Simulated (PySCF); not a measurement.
Spectrum to structure. Method: TDDFT CAM-B3LYP/def2-SVPD, vertical, gas phase, core orbitals frozen in the response (PySCF 2.14.0, density-fitted response routines). Geometries: GFN2-xTB, one conformer each.

```csv
state,ν̃ (cm⁻¹),f,"main configurations (H = HOMO, L = LUMO)"
S1,42260,0.018,"H→L (78%), H-1→L+1 (21%)"
S2,48340,0.089,"H→L+1 (78%), H-1→L (21%)"
S3,53070,0.0000,H→L+2 (74%)
S4,56550,0.635,"H-1→L (76%), H→L+1 (20%)"
S5,56880,0.388,"H-1→L+1 (74%), H→L (20%)"
S6,57900,0.0073,"H→L+3 (64%), H→L+2 (15%), H→L+5 (12%)"
S7,61080,0.0012,"H→L+5 (72%), H→L+3 (17%)"
S8,61580,0.0000,"H-1→L+2 (80%), H-2→L+1 (8%)"
```

Triplets computed (Tamm–Dancoff): 4.02, 4.42, 4.80 eV.

Question: Which candidate is it?
A. `ClC[SiH2][Si@@H](Cl)CCl`
B. `Fc1ccc(Cl)cc1`
C. `P#Cc1ccc(Cl)cc1`
D. `ClC(Cl)C1=CC=C[SiH2]1`

Answer: B. Its S1 lies at 5.24 eV; the nearest of the others has S1 at 4.31 eV. S1 is HOMO→LUMO (78%), HOMO-1→LUMO+1 (21%). Löwdin shares by element: HOMO carbon 36% or more, chlorine 22%, fluorine 8% (atoms not listed hold the other 33%); LUMO carbon 73% or more (atoms not listed hold the other 27%). At the same level the other candidates give, for their lowest levels:
- `ClC[SiH2][Si@@H](Cl)CCl`: 6.50 eV (f 0.020); 6.73 eV (f 0.024); 6.83 eV (f 0.022); 7.11 eV (f 0.024); 7.16 eV (f 0.011); T1 5.87 eV; HOMO -9.51, LUMO 0.14 eV
- `ClC(Cl)C1=CC=C[SiH2]1`: 4.31 eV (f 0.126); 5.62 eV (f 0.000); 6.09 eV (f 0.001); 6.24 eV (f 0.000); 6.45 eV (f 0.008); T1 2.58 eV; HOMO -8.24, LUMO -0.89 eV
- `P#Cc1ccc(Cl)cc1`: 3.88 eV (f 0.000); 4.02 eV (f 0.259); 4.17 eV (f 0.000); 4.88 eV (f 0.000); 5.55 eV (f 0.557); T1 2.58 eV; HOMO -7.85, LUMO -1.14 eV

Run times: 4 timed runs behind this (TDDFT CAM-B3LYP/def2-SVPD; inputs of 12 to 14 atoms) took 38 s to 2.9 min of wall time each, on one thread of Arm Neoverse V1 or Intel Xeon at 2.5 GHz. The hosts were shared, so the times are rough.
